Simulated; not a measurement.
Reactions of CH10BNSi2, SMILES `C[SiH]([SiH3])BN`.

Program: an electronic-structure code. Geometries: PBE0-D4/def2-TZVP. ΔE: electronic, gas phase. CCSD(T)/CBS adds triple-zeta CCSD(T) − MP2 to the extrapolated MP2 energy (def2 sets, frozen cores). This one scheme is used for every species. DFT in def2-TZVPP. B3LYP here is the variant with VWN-RPA as its local correlation; programs differ in this. For Mg, Se outer-core shells are correlated without core-valence functions, which leaves a few kJ/mol of doubt a bond. Scalar relativity is left out up to krypton. One conformer a species, not always the lowest.

| reaction | HF/CBS(def2) (kcal/mol) | B3LYP-D4 (kcal/mol) | r2SCAN-D4 (kcal/mol) | ωB97X-V (kcal/mol) | CCSD(T)/CBS(def2) (kcal/mol) |
| --- | --- | --- | --- | --- | --- |
| `C[SiH]([SiH3])BN` + `OC[SiH2]O` → `OC[SiH2]O[SiH3]` + `C[SiH2]BN` | -33.5 | -24.9 | -22.4 | -24.5 | -24.8 |
| `C[SiH]([SiH3])BN` → `CB(N)[SiH2][SiH3]` | -2.4 | -2.5 | -2.7 | -2.4 | -2.3 |
| `C[SiH]([SiH3])BN` + `O[Si]F` → `F[Si]O[SiH3]` + `C[SiH2]BN` | -30.2 | -22.0 | -19.9 | -21.5 | -21.8 |
| `C[SiH]([SiH3])BN` + H₂ → `NB[SiH2][SiH3]` + CH₄ | -13.7 | -8.6 | -7.8 | -8.5 | -7.8 |
| `C[SiH]([SiH3])BN` + `FB(Cl)[SeH]` → `C[Se]B(F)Cl` + `NB[SiH2][SiH3]` | 7.5 | 7.7 | 8.3 | 7.8 | 7.8 |
| `C[SiH]([SiH3])BN` → `B[SiH2][SiH](C)N` | 22.5 | 24.9 | 24.5 | 24.9 | 24.2 |
| `C[SiH]([SiH3])BN` + `C[S][Mg][OH]` → `C[S][Mg][O][SiH3]` + `C[SiH2]BN` | -36.0 | -27.0 | -25.9 | -26.9 | -28.0 |
| `C[SiH]([SiH3])BN` + `CN[SiH2]Cl` → `CN([SiH3])[SiH2]Cl` + `C[SiH2]BN` | -13.8 | -10.3 | -8.6 | -10.2 | -11.0 |
| `C[SiH]([SiH3])BN` + `O[SiH2]CCl` → `O[SiH]([SiH3])CCl` + `C[SiH2]BN` | 2.0 | 2.3 | 2.8 | 2.2 | 2.6 |
| `C[SiH]([SiH3])BN` → `C[SiH2]BN` + `[SiH2]` | 50.4 | 57.1 | 63.9 | 60.3 | 57.8 |

Largest T1 diagnostic: 0.015, for `O[Si]F`.

Wall-clock times of runs on species here (2 to 15 atoms): PBE0-D4/def2-TZVPP single point (20 runs), 0.05 to 6 s each on 2 to 4 threads; CCSD(T)/def2-TZVPP single point (20 runs), 0.1 s to 16 min each on 2 to 4 threads, plus one NVIDIA H100 GPU for 2 of the runs. They ran on various AMD EPYC, Arm Neoverse and Intel Xeon processors (where recorded). Some hosts and some GPUs were shared, so the times are rough. The program was a development build.
